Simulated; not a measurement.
`CC(C)O[SiH](F)Cl` at its PBE0-D4/def2-TZVP geometry, where that method's forces vanish. The species carries charge 0 and has multiplicity 1.

```xyz
15

C    -0.4732    1.0062    1.1315
C     0.3494    0.3894    0.0210
C     0.7435    1.3875   -1.0422
O    -0.4059   -0.6454   -0.6205
Si   -0.5594   -2.1931   -0.2183
F    -1.4411   -2.3757    1.0913
Cl    1.2575   -3.0223    0.2123
H     0.0939    1.7981    1.6256
H    -0.7458    0.2612    1.8814
H    -1.3909    1.4388    0.7260
H     1.2554   -0.0613    0.4448
H     1.3262    0.9039   -1.8277
H     1.3454    2.1878   -0.6066
H    -0.1475    1.8296   -1.4940
H    -1.2075   -2.9046   -1.3245
```

Problem. What forces (eV/Å) does r2SCAN-D4/def2-TZVPP give on these atoms? (An estimate is asked.)

Solution. The program gave:
```
C1  -0.080  0.049  0.099
C2   0.228  0.143  0.153
C3   0.039  0.092 -0.100
O4  -0.189 -0.166 -0.185
Si5 -0.030 -0.070 -0.057
F6  -0.041 -0.006  0.050
Cl7  0.055 -0.031  0.011
H8  -0.009 -0.011 -0.008
H9   0.004  0.006 -0.011
H10  0.012 -0.006 -0.001
H11  0.012 -0.013  0.005
H12 -0.011  0.009  0.011
H13 -0.013 -0.015 -0.007
H14  0.008 -0.009  0.010
H15  0.015  0.028  0.030
```

Wall-clock times of runs on this molecule (15 atoms): PBE0-D4/def2-TZVPP single point, 7.5 s; r2SCAN-D4/def2-TZVPP single point, 9 s; PBE0-D4/def2-TZVP relaxation, 2.4 min. They ran on one NVIDIA H100 GPU, with 2 threads of AMD EPYC 7R13. The hosts and some GPUs were shared, and the program was a development build.
